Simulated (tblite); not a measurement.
C3H7FGeO2.
Numbering: `[F:1][CH2:2][C@@H:3]1[CH2:4][O:5][GeH2:6][O:7]1` (hydrogens: H8, H9 on C2; H10 on C3; H11, H12 on C4; H13, H14 on Ge6)

Computed with GFN2-xTB (tblite), gas phase: L-BFGS steps from a force-field or distance-geometry start until the largest atomic force falls under 0.01 eV/Å.

Step 32: E = -675.3481 eV
```
atom  x, y, z in Å  |  force x, y, z in eV/Å
F1     -2.6024    0.3018    1.0338   -0.003   0.055   0.031
C2     -1.8462   -0.2666    0.0441   -0.038   0.011   0.007
C3     -0.3741   -0.2770    0.4402   -0.061   0.008   0.009
C4      0.2878    1.1171    0.3876   -0.046  -0.026   0.019
O5      1.6522    0.9640    0.0552    0.011   0.046   0.039
Ge6     1.9462   -0.5739   -0.7627    0.020  -0.033  -0.034
O7      0.2959   -1.1394   -0.4531    0.018   0.009   0.015
H8     -2.2004   -1.2932   -0.0891    0.010  -0.004   0.006
H9     -2.0175    0.3101   -0.8701    0.034   0.004  -0.012
H10    -0.2934   -0.6704    1.4619   -0.007  -0.026  -0.013
H11    -0.2063    1.7438   -0.3631   -0.002  -0.043  -0.002
H12     0.2236    1.6124    1.3596    0.002  -0.013  -0.031
H13     2.9906   -1.3540   -0.0202    0.051   0.002   0.020
H14     2.1432   -0.4752   -2.2462    0.012   0.010  -0.055
```

Step 33: E = -675.3487 eV
```
atom  x, y, z in Å  |  force x, y, z in eV/Å
F1     -2.6043    0.3033    1.0302    0.014   0.050   0.010
C2     -1.8450   -0.2658    0.0422   -0.050   0.013   0.009
C3     -0.3739   -0.2782    0.4439   -0.064   0.000   0.000
C4      0.2888    1.1156    0.3897   -0.038  -0.016   0.017
O5      1.6534    0.9647    0.0556   -0.016   0.027   0.024
Ge6     1.9462   -0.5739   -0.7644    0.047  -0.029  -0.013
O7      0.2989   -1.1419   -0.4470   -0.004   0.010   0.039
H8     -2.2015   -1.2914   -0.0926    0.018  -0.007   0.010
H9     -2.0128    0.3104   -0.8732    0.035   0.007   0.000
H10    -0.3007   -0.6712    1.4668    0.012  -0.019  -0.033
H11    -0.2090    1.7415   -0.3593    0.009  -0.043  -0.017
H12     0.2261    1.6138    1.3596    0.001  -0.017  -0.004
H13     2.9981   -1.3497   -0.0232    0.026   0.016  -0.001
H14     2.1349   -0.4776   -2.2503    0.012   0.009  -0.040
```

Step 34: E = -675.3494 eV
```
atom  x, y, z in Å  |  force x, y, z in eV/Å
F1     -2.6024    0.3066    1.0301    0.008   0.048   0.004
C2     -1.8452   -0.2649    0.0422   -0.040   0.006   0.000
C3     -0.3747   -0.2795    0.4448   -0.030   0.000  -0.004
C4      0.2882    1.1139    0.3905   -0.019  -0.008   0.006
O5      1.6538    0.9655    0.0579   -0.030  -0.010   0.003
Ge6     1.9472   -0.5741   -0.7658    0.049   0.001   0.015
O7      0.3010   -1.1419   -0.4453   -0.027  -0.008   0.036
H8     -2.2029   -1.2900   -0.0927    0.011  -0.010   0.014
H9     -2.0104    0.3104   -0.8741    0.026   0.015  -0.002
H10    -0.3046   -0.6738    1.4672    0.022  -0.016  -0.025
H11    -0.2105    1.7381   -0.3586    0.008  -0.034  -0.034
H12     0.2258    1.6145    1.3579   -0.007  -0.012   0.034
H13     3.0017   -1.3473   -0.0236    0.016   0.021  -0.013
H14     2.1325   -0.4780   -2.2525    0.013   0.009  -0.033
```

Question: Estimate the geometry and energy of step 35. (The exact step hangs on the optimiser's Hessian estimate; all steps are aligned on step 34, rigid shifts and turns removed.)

Answer: E = -675.3499 eV, largest force 0.058 eV/Å
```
atom  x, y, z in Å  |  force x, y, z in eV/Å
F1     -2.6005    0.3110    1.0292   -0.004   0.039  -0.007
C2     -1.8456   -0.2638    0.0416   -0.016   0.001  -0.007
C3     -0.3761   -0.2807    0.4461    0.009  -0.004  -0.001
C4      0.2871    1.1120    0.3918    0.000   0.000  -0.005
O5      1.6534    0.9659    0.0599   -0.034  -0.039  -0.014
Ge6     1.9484   -0.5742   -0.7667    0.026   0.028   0.029
O7      0.3028   -1.1432   -0.4415   -0.030  -0.021   0.021
H8     -2.2032   -1.2888   -0.0936   -0.006  -0.007   0.020
H9     -2.0065    0.3109   -0.8755    0.011   0.019  -0.004
H10    -0.3089   -0.6763    1.4678    0.026  -0.012  -0.010
H11    -0.2120    1.7343   -0.3581    0.006  -0.023  -0.041
H12     0.2257    1.6146    1.3574   -0.017  -0.008   0.055
H13     3.0064   -1.3435   -0.0254    0.014   0.019  -0.016
H14     2.1282   -0.4787   -2.2551    0.013   0.008  -0.020
```

The energy changes by -0.0005 eV. The first-order estimate −F·Δx gives -0.0008 eV and the mean of the old and new forces, exact on a quadratic surface, -0.0006 eV. The step makes an angle of 66° with the force vector and moves no atom by more than 0.006 Å.

The cost below is that of the whole relaxation. Time: 0.71 s wall. Hardware: an Intel Xeon Platinum 8375C at 2.90 GHz with one thread, shared host with 128 logical CPUs at a one-minute load of 58.
